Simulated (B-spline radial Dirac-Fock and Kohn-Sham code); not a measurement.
## How the levels of mendelevium move as electrons are removed

Model: ΔSCF Dirac-Fock with Breit, self-energy and vacuum polarisation, finite nucleus, configuration average. Program: a radial B-spline solver. Each ion is free and in its tabulated ground configuration. Correlation energy is missing from these numbers.

Reference: Md²⁴⁺, [Xe] 4f14 5d9, with K (1s) 146144.6 eV, L2 (2p1/2) 28061.1 eV, M1 (3s) 8069.8 eV, O2 (5p1/2) 961.9 eV, O4,5 (5d) 699.1 eV, Kα1 (K-L3) 124165.4 eV, Kβ1 (K-M3) 139959.7 eV, Lℓ (L3-M1) 13909.4 eV. Shifts from it, in eV (a dash: the subshell is empty, belongs to an open shell averaged over j, or its hole state is left out as unreliable):

```csv
ion,configuration,K (1s),L2 (2p1/2),M1 (3s),O2 (5p1/2),"O4,5 (5d)",Kα1,Kβ1,Lℓ
Md²⁵⁺,[Xe] 4f14 5d8,+44.7,+44.7,+43.0,+35.0,+33.9,+0.12,+1.86,+1.54
Md²⁶⁺,[Xe] 4f14 5d7,+90.1,+90.2,+86.7,+70.3,+68.1,+0.26,+3.84,+3.17
Md²⁷⁺,[Xe] 4f14 5d6,+136.4,+136.5,+131.1,+106.1,+102.8,+0.41,+5.92,+4.88
Md²⁸⁺,[Xe] 4f14 5d5,?,?,?,?,?,?,?,?
Md²⁹⁺,[Xe] 4f14 5d4,+231.2,+231.3,+221.8,+178.7,+173.3,+0.77,+10.41,+8.54
Md³⁰⁺,[Xe] 4f14 5d3,+279.7,+279.9,+268.2,+215.6,+209.2,+0.98,+12.83,+10.49
Md³¹⁺,[Xe] 4f14 5d2,+329.1,+329.2,+315.3,+252.9,+245.4,+1.21,+15.37,+12.53
```

Question: Give the missing shifts for Md²⁸⁺.

Answer: K (1s) +183.4, L2 (2p1/2) +183.5, M1 (3s) +176.1, O2 (5p1/2) +142.2, O4,5 (5d) +137.9, Kα1 +0.58, Kβ1 +8.11, Lℓ +6.66 (eV).

Over this range K (1s) moves by +329.1 eV and Kα1 by +1.2 eV: a line is a difference of two levels that shift in the same direction.

Values without a named source are computed, but for edge energies of neutral atoms, which are taken from tables.
